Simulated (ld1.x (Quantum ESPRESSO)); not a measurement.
**neodymium: RRKJ pseudisation with PBE, scalar-relativistic reference atom.**

Input for ld1.x (Quantum ESPRESSO) 7.5:

```
&input
   title='Nd', zed=60., rel=1, dft='PBE', iswitch=3,
   config='[Xe] 4f3 5d1 6s2 6p0',
   nld=4, rlderiv=4.30, eminld=-3.0, emaxld=5.0, deld=0.02
 /
 &inputp
   pseudotype=2, tm=.false., rho0=0.02, lloc=1,
   nlcc=.true., rcore=0.80,
   file_pseudopw='Nd.UPF', file_wfcaegen='ae.wfc', file_wfcncgen='nc.wfc', file_beta='beta', file_chi='chi'
 /
4
6S  1  0   2.00   0.00  2.85  2.85  0.0
5D  3  2   1.00   0.00  2.60  2.60  0.0
4F  4  3   3.00   0.00  1.15  1.15  0.0
6P  2  1   0.00   0.00  3.95  3.95  0.0
 &test
   configts(1)='4f3 5d1 6s2 6p0'
 /
```

Command:

```bash
ld1.x < Nd.in > Nd.out
```

Resulting log (shortened: banner, matrices, multipoles, cross overlaps and the repeated all-electron block are left out):

```
[... start of the log left out ...]
     s(3P/3P) =  1.000000  <r> =   0.2645  <r2> =    0.0811  r(max) =   0.2389
     s(4S/4S) =  1.000000  <r> =   0.6063  <r2> =    0.4146  r(max) =   0.5659
     s(4P/4P) =  1.000000  <r> =   0.6416  <r2> =    0.4678  r(max) =   0.5875
     s(3D/3D) =  1.000000  <r> =   0.2418  <r2> =    0.0688  r(max) =   0.1956
     s(5S/5S) =  1.000000  <r> =   1.4481  <r2> =    2.3564  r(max) =   1.3076
     s(5P/5P) =  1.000000  <r> =   1.6837  <r2> =    3.2162  r(max) =   1.4816
     s(4D/4D) =  1.000000  <r> =   0.7032  <r2> =    0.5733  r(max) =   0.6176
     s(4F/4F) =  1.000000  <r> =   1.0000  <r2> =    1.3213  r(max) =   0.6493
     s(5D/5D) =  1.000000  <r> =   2.8911  <r2> =   10.2026  r(max) =   2.0764
     s(6S/6S) =  1.000000  <r> =   4.2169  <r2> =   20.1664  r(max) =   3.5990
     s(6P/6P) =  1.000000  <r> =   5.8158  <r2> =   38.8981  r(max) =   4.7382

     ------------------------ End of All-electron run ------------------------

     --------------------- Generating NC pseudopotential ---------------------

      Generating local pot.: lloc=1, matching radius rcloc =   3.9500

      Computing core charge for nlcc:

       r > 0.80 : true rho core
       r < 0.80 : rho core = a sin(br)/r    a=  48.69  b=   3.15

      Integrated core pseudo-charge :  25.23
     Message from routine compute phi:
     negative determinant

      ld=   0.404186 f2ae  0.356051 faenor  0.160414
           0        1258        1257   100.04853695435048

 %%%%%%%%%%%%%%%%%%%%%%%%%%%%%%%%%%%%%%%%%%%%%%%%%%%%%%%%%%%%%%%%%%%%%%%%%%%%%%
     Error in routine compute_chi (1):
     n is too large
 %%%%%%%%%%%%%%%%%%%%%%%%%%%%%%%%%%%%%%%%%%%%%%%%%%%%%%%%%%%%%%%%%%%%%%%%%%%%%%

     stopping ...
```

The run stopped because the Bessel-function wave could not be built (negative determinant in compute_phi), and the routine for χ then failed on it.

The run took about 0.17 s on one core of a shared server CPU.
